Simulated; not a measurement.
The curium ion Cm2.5+, configuration [Rn] 5f5.5 7p2 (fractional occupations, a model configuration).

All-electron calculation, Dirac Kohn-Sham, LDA (Slater exchange, Perdew-Wang correlation), spin-unpolarised, spherical densities, finite nucleus; open shells are shared between the two j in proportion to 2j + 1; Fermi nuclear charge, rms radius 5.8153 fm. Program: a radial shooting solver on a logarithmic mesh with Libxc functionals.

Energy parts (Ry):
total: -62643.8320
kinetic: 78450.2424
electron-nucleus: -163073.3118
Hartree: 22981.7895
exchange-correlation: -1002.5521

Orbitals (lengths in bohr, moments of r in powers of bohr; r(max) is where P^2 peaks):
orbital      occ.  eigenvalue (Ry)    r(max)   <1/r>      <r>      <r^2>
1s1/2           2        -9430.074  0.007518   132.3  0.01282  0.0002322
2s1/2           2        -1792.697   0.04549   33.78  0.05293   0.003394
2p1/2           2        -1734.029   0.03202   33.81  0.04256   0.002311
2p3/2           4        -1386.088   0.04149   23.94  0.05334   0.003470
3s1/2           2        -460.7901    0.1287   12.23   0.1381    0.02199
3p1/2           2        -433.4515    0.1187   12.16   0.1293    0.01963
3p3/2           4        -352.3999    0.1374   9.542   0.1486    0.02570
3d3/2           4        -308.7077    0.1052   9.449   0.1278    0.01917
3d5/2           6        -292.6560    0.1101   8.945   0.1334    0.02077
4s1/2           2        -122.2872    0.2857   5.254   0.2989     0.1010
4p1/2           2        -109.7009    0.2810   5.151   0.2962     0.1001
4p3/2           4        -88.09319    0.3169   4.248   0.3339     0.1267
4d3/2           4        -67.97097    0.3038   4.075   0.3288     0.1246
4d5/2           6        -64.05394    0.3140   3.897   0.3399     0.1328
4f5/2           6        -37.53520    0.2639   3.648   0.3250     0.1232
4f7/2           8        -36.47702    0.2683   3.581   0.3303     0.1271
5s1/2           2        -29.81807    0.5861   2.370   0.6133     0.4208
5p1/2           2        -24.73454    0.5998   2.261   0.6339     0.4515
5p3/2           4        -19.30101    0.6726   1.921   0.7134     0.5712
5d3/2           4        -11.79717    0.7179   1.705   0.7859     0.7008
5d5/2           6        -10.98012    0.7411   1.636   0.8130     0.7499
6s1/2           2         -6.35015     1.222   1.021    1.318      1.936
6p1/2           2         -4.77674     1.316  0.9204    1.446      2.339
6p3/2           4         -3.78953     1.500  0.7830    1.655      3.065
5f5/2     2.35714         -2.87447    0.8970   1.168    1.123      1.500
5f7/2     3.14286         -2.75869    0.9135   1.141    1.148      1.569
7p1/2    0.666667         -1.39925     3.132  0.3753    3.387      12.73
7p3/2     1.33333         -1.22393     3.535  0.3343    3.776      15.79

The highest occupied level is 7p3/2 at -16.652 eV. The electron density at the nucleus is 8.633e+06 e/bohr^3.

The run behind this took 0.19 s (wall time) on one thread (processor not recorded).
